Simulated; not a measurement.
`BC(=C)O` and `C=C(O)B[SiH3]` differ in one atom or group.

PBE0-D4/def2-TZVP geometries, multiplicity 1. Each molecule was computed in one conformer, which needn't be the lowest.

```json
{"property": "LUMO energy (PBE/def2-TZVPP) / eV", "`BC(=C)O`": "-3.12"}
{"property": "HOMO–LUMO gap (PBE0/def2-TZVPP) / eV", "`BC(=C)O`": "5.00"}
{"property": "HOMO energy (PBE/def2-TZVPP) / eV", "`BC(=C)O`": "-6.06"}
{"property": "HOMO energy (PBE0/def2-TZVPP) / eV", "`BC(=C)O`": "-7.18"}
{"property": "HOMO energy (ωB97M-V/def2-TZVPP) / eV", "`BC(=C)O`": "-9.38"}
{"property": "size of the dipole moment (B3LYP/def2-TZVPP) / D", "`BC(=C)O`": "0.48"}
```

Task: What does the change do to each property? (An estimate is asked.)

Result: the program gave:
| property | `C=C(O)B[SiH3]` | shift |
| --- | --- | --- |
| LUMO energy (PBE/def2-TZVPP) / eV | -3.50 | -0.38 |
| HOMO–LUMO gap (PBE0/def2-TZVPP) / eV | 4.65 | -0.35 |
| HOMO energy (PBE/def2-TZVPP) / eV | -6.14 | -0.08 |
| HOMO energy (PBE0/def2-TZVPP) / eV | -7.26 | -0.08 |
| HOMO energy (ωB97M-V/def2-TZVPP) / eV | -9.45 | -0.07 |
| size of the dipole moment (B3LYP/def2-TZVPP) / D | 0.49 | 0.01 |

With PBE0 the HOMO falls by 0.08 eV and the LUMO falls by 0.43 eV, so the gap narrows by about 0.35 eV. PBE moves the HOMO by -0.08 eV and ωB97M-V by -0.07 eV. Dipoles are sizes alone; their direction can turn.

B3LYP here is the variant with VWN-RPA as its local correlation; programs differ in this.

Wall times of runs on species here (9 to 12 atoms): PBE0-D4/def2-TZVPP single point (2 runs), 2.8 to 15 s each on 2 to 4 threads; wB97M-V/def2-TZVPP single point (2 runs), 11 to 36 s each on 2 to 4 threads; PBE0-D4/def2-TZVP relaxation (2 runs), 91 to 92 s each on 2 to 4 threads; PBE0-D4/def2-TZVP vibrational analysis, 6.5 min on 2 threads. They ran on Arm Neoverse V1 or Intel Xeon at 2.5 GHz. The hosts were shared, and the program was a development build.
